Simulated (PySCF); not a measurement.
Compound: C7H7BN2O.
Atom-mapped SMILES: `[OH:1][B:2]1[NH:3][N:4]=[CH:5][c:6]2[cH:7][cH:8][cH:9][cH:10][c:11]21` (hydrogens: H12 on O1; H13 on N3; H14 on C5; H15 on C7; H16 on C8; H17 on C9; H18 on C10)

All values: PBE0/pcSseg-1 (PySCF, non-relativistic), on one gas-phase PBE0-D3(BJ)/def2-SVP geometry that isn't relaxed in the solvent. The solvent is an IEF-PCM continuum (cavity from Bondi-type radii × 1.2). Specific hydrogen bonds and non-electrostatic terms are outside this model.

Gas phase at PBE0/pcSseg-1: HOMO -6.59 eV, LUMO -1.22 eV, dipole 2.57 D.

Question: What does the continuum do to the energy, the frontier levels and the dipole at PBE0/pcSseg-1 in cyclohexane and tetrahydrofuran?

Answer: 
```json
{"solvent": "cyclohexane", "ε": "2.017", "E(solvent) − E(gas) (kcal/mol)": "-3.45", "polarisation term (kcal/mol)": "-3.61", "distortion of the solute (kcal/mol)": "0.16", "HOMO (eV)": "-6.58", "LUMO (eV)": "-1.21", "dipole (D)": "2.93"}
{"solvent": "tetrahydrofuran", "ε": "7.426", "E(solvent) − E(gas) (kcal/mol)": "-7.43", "polarisation term (kcal/mol)": "-8.22", "distortion of the solute (kcal/mol)": "0.79", "HOMO (eV)": "-6.61", "LUMO (eV)": "-1.23", "dipole (D)": "3.38"}
```

The first energy column is the sum of the next two and covers electrostatics alone. From cyclohexane to tetrahydrofuran the lowering changes by a factor 2.15, Onsager's factor (ε − 1)/(2ε + 1) by 2.01 and ε itself by 3.7.

Question: Which radius a makes the point-dipole formula ΔE = −[(ε − 1)/(2ε + 1)]·μ²/a³ give the value in tetrahydrofuran, with the gas-phase dipole?

Answer: μ = 1.009 au and |ΔE| = 0.01183 Eh give a = 1.73 Å; the farthest nucleus lies 3.59 Å from the centroid of the nuclei, so such a sphere wouldn't even hold the nuclei. The formula assumes a rigid point dipole at the centre of a sphere.

Question: Which Hirshfeld charges (PBE0/pcSseg-1) respond most in cyclohexane (means over atoms taken as equivalent)?

Answer: 
```json
{"atoms": "N4", "environment": "ring nitrogen", "gas (e)": "-0.108", "solvent (e)": "-0.119", "change": "-0.011"}
{"atoms": "H12", "environment": "hydroxyl hydrogen", "gas (e)": "+0.175", "solvent (e)": "+0.180", "change": "+0.005"}
{"atoms": "H18", "environment": "aromatic hydrogen", "gas (e)": "+0.045", "solvent (e)": "+0.051", "change": "+0.006"}
{"atoms": "O1", "environment": "boron-bound oxygen", "gas (e)": "-0.262", "solvent (e)": "-0.266", "change": "-0.004"}
{"atoms": "H13", "environment": "N–H hydrogen", "gas (e)": "+0.138", "solvent (e)": "+0.142", "change": "+0.004"}
{"atoms": "H15", "environment": "aromatic hydrogen", "gas (e)": "+0.053", "solvent (e)": "+0.056", "change": "+0.003"}
```

Question: How do the nuclear quadrupole coupling constants eQVzz/h respond in cyclohexane?

Answer: 
```csv
nucleus,Q (barn),gas (MHz),solvent (MHz),η gas,η solvent
17O at O1,-0.0256,-8.57,-8.37,0.37,0.37
11B at B2,0.04059,2.94,2.94,0.35,0.35
14N at N3,0.02044,3.33,3.34,0.92,0.89
14N at N4,0.02044,-6.06,-5.97,0.08,0.09
```

Shape of the structure used: `[OH:1][B:2]1[NH:3][N:4]=[CH:5][c:6]2[cH:7][cH:8][cH:9][cH:10][c:11]21`: H–O1–B2–N3 180°.

Cost: 3 timed runs behind this (PBE0/pcSseg-1 NMR shielding; inputs of 18 atoms) took 37 to 39 s of wall time each, on one thread of Arm Neoverse V2. The hosts were shared with other jobs, which can slow a run.
